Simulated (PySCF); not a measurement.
Compound: C2H4FSi (doublet state).
Cartesian coordinates in Å at the GFN2-xTB level; atoms count from 1:
```xyz
8
C2H4FSi angstrom
C      1.7186   -0.3090   -0.1005
C      0.5101    0.1323   -0.1955
Si    -1.2824    0.2730    0.1381
F     -2.0190    0.0786   -1.2828
H      2.5427    0.1277   -0.6546
H      2.0145   -1.1487    0.5266
H     -1.8802   -0.7706    0.9689
H     -1.5953    1.6262    0.5752
```

The hyperfine couplings belong to this conformer and change with its torsions.

The species is `C=[C][SiH2]F` [radical].

Computed with UKS B3LYP, pcH-1 on C F H Si, non-relativistic, mean-field spin-orbit, GIAO in PySCF 2.14.0. The structure is a single GFN2-xTB conformer in the gas phase; no vibrational or solvent corrections. A GFN2-xTB geometry isn't a minimum of the functional, and hyperfine couplings can be far from their values at a DFT geometry. The SCF solution wasn't tested for stability.

Principal values of hyperfine tensors in MHz (contact, dipolar and spin–orbit terms together), for some of the nuclei:

```
atom  isotope      A1      A2      A3
  H5       1H  156.87  158.69  172.09
  C2      13C   57.15   74.57  275.10
  H7       1H   77.05   79.80   85.86
  C1      13C  -64.09  -44.64  -36.10
  F4      19F   17.60   18.47   35.29
 Si3     29Si   12.20   23.72   28.82
  H8       1H    3.48    4.78   13.95
```

(1) Give the isotropic coupling of each nucleus in MHz and in mT (g = 2.0022), and the anisotropic part.

(2) What spin density at the nucleus of F4 lies behind its contact coupling (g_N = 5.25774)?

(3) H6 (1H, g_N = 5.58569) isn't in the table. Its spin density at the nucleus is 0.04252 bohr⁻³. What is its contact coupling?

(4) Which nucleus of the table has the largest anisotropic coupling, and what is its form?

(5) In a single crystal, with the field along each principal axis of the tensor of H7 in turn, what first-order splitting does this nucleus give (isotropic g, quadrupole terms neglected)?

## Answers

(1) a_iso = (A1 + A2 + A3)/3, Ti = Ai − a_iso; 1 mT corresponds to 28.023 MHz. The tensors hold a spin–orbit part: the run splits a_iso into a_FC + a_SO, and T includes its anisotropic share.

```
atom  a_iso (MHz)    a_FC   a_SO  a_iso (mT)      T1      T2      T3
  H5       162.55  162.55   0.00       5.801   -5.68   -3.86    9.54
  C2       135.60  135.76  -0.15       4.839  -78.46  -61.04  139.49
  H7        80.90   80.91   0.00       2.887   -3.86   -1.10    4.96
  C1       -48.28  -48.28   0.00      -1.723  -15.81    3.63   12.17
  F4        23.79   23.79   0.00       0.849   -6.18   -5.31   11.50
 Si3        21.58   21.59  -0.01       0.770   -9.38    2.14    7.24
  H8         7.40    7.40   0.00       0.264   -3.92   -2.62    6.54
```

(2) a_FC = 800.24 MHz bohr³ × g_N × ρ(0)/(2S). With a_FC = 23.79 MHz and 2S = 1, ρ(0) = 0.005654 bohr⁻³.

(3) By the same relation, a_FC = 190.1 MHz. Its full tensor has the principal values 185.36, 187.76, 197.06 MHz.

(4) C2: -78.5, -61.0, 139.5 MHz (the dipolar term alone has -78.4, -61.0, 139.4), rhombic: the two smaller values differ by 12 % of the largest.

(5) 2 lines (I = 1/2), spaced by |A_i|/(g × 13.996): 2.75, 2.85, 3.06 mT along the axes of A1, A2 and A3.

Timing: the PySCF run behind this (8 atoms in its input) took 13 s on one thread of Intel Xeon Platinum 8488C, with a peak memory of 0.58 GiB. The host was shared, so the time is rough.
